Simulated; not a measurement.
Reactions of AlClH4Si, SMILES `[SiH3][AlH][Cl]`.

Program: an electronic-structure code. Geometries: PBE0-D4/def2-TZVP. ΔE: electronic, gas phase. CCSD(T)/CBS adds triple-zeta CCSD(T) − MP2 to the extrapolated MP2 energy (def2 sets, frozen cores). This one scheme is used for every species. Double bonds are as drawn, so ΔE can hold a change between cis and trans. Elements past krypton have def2 core potentials. For In, Sn outer-core shells are correlated without core-valence functions, which leaves a few kJ/mol of doubt a bond. Each species was taken in one conformer, which may not be the lowest. Close contacts that the SMILES don't draw, and that count in the energies: H···Al 2.01 Å in `[AlH2][S][AlH][SiH3]`; N···B 1.76 Å in `B/C=[N]\[AlH][SiH3]`.

```json
{"reaction": "`[SiH3][AlH][Cl]` + `[SiH3]S` → `[SiH3][AlH][S][SiH3]` + HCl", "CCSD/CBS(def2) (eV)": "0.43"}
{"reaction": "`[SiH3][AlH][Cl]` + `[OH][In]([Cl])[Cl]` → `[SiH3][O][In]([Cl])[Cl]` + `[AlH2][Cl]`", "CCSD/CBS(def2) (eV)": "-0.99"}
{"reaction": "`[SiH3][AlH][Cl]` + `O[SiH2][SiH3]` → `[SiH3]O[SiH2][SiH3]` + `[AlH2][Cl]`", "CCSD/CBS(def2) (eV)": "-1.05"}
{"reaction": "`[SiH3][AlH][Cl]` + `N=[CH][SnH3]` → `[SiH3]/N=[CH]\\[SnH3]` + `[AlH2][Cl]`", "CCSD/CBS(def2) (eV)": "-0.26"}
{"reaction": "`[SiH3][AlH][Cl]` + `CC(C)(C)CO` → `CC(C)(C)[CH2][AlH][Cl]` + silanol", "CCSD/CBS(def2) (eV)": "-1.62"}
{"reaction": "`[SiH3][AlH][Cl]` + HCl → `[Cl][AlH][Cl]` + SiH₄", "CCSD/CBS(def2) (eV)": "-1.67"}
{"reaction": "`[SiH3][AlH][Cl]` + `C=C[SiH2][S][AlH2]` → `[AlH2][S][AlH][SiH3]` + `C=C[SiH2]Cl`", "CCSD/CBS(def2) (eV)": "0.09"}
{"reaction": "`[SiH3][AlH][Cl]` + `B/C=N/C` → `B/C=[N]\\[AlH][SiH3]` + `CCl`", "CCSD/CBS(def2) (eV)": "0.81"}
{"reaction": "`[SiH3][AlH][Cl]` + `C[SiH3]` → `[SiH3][CH2][AlH][SiH3]` + HCl", "CCSD/CBS(def2) (eV)": "1.70"}
{"reaction": "`[SiH3][AlH][Cl]` + `O=C(O)O` → `O=C(O)O[SiH3]` + `[AlH2][Cl]`", "CCSD/CBS(def2) (eV)": "-0.79"}
```

Problem. Give the CCSD(T)/CBS values in the same order. (An estimate is asked.)

Solution. The program gave: 0.39, -0.96, -1.02, -0.27, -1.62, -1.65, 0.06, 0.71, 1.68, -0.77 eV.

Largest T1 diagnostic: 0.016, for `B/C=[N]\[AlH][SiH3]`.

Wall-clock times of runs on species here (2 to 19 atoms): PBE0-D4/def2-TZVP relaxation (26 runs), 0.65 s to 3.1 min each on 2 to 4 threads, plus one NVIDIA H100 GPU for 2 of the runs; PBE0-D4/def2-TZVP vibrational analysis (20 runs), 1.5 s to 4.4 min each on 2 to 4 threads. They ran on various AMD EPYC and Arm Neoverse processors (where recorded). Some hosts and some GPUs were shared with other jobs. The program was a development build.
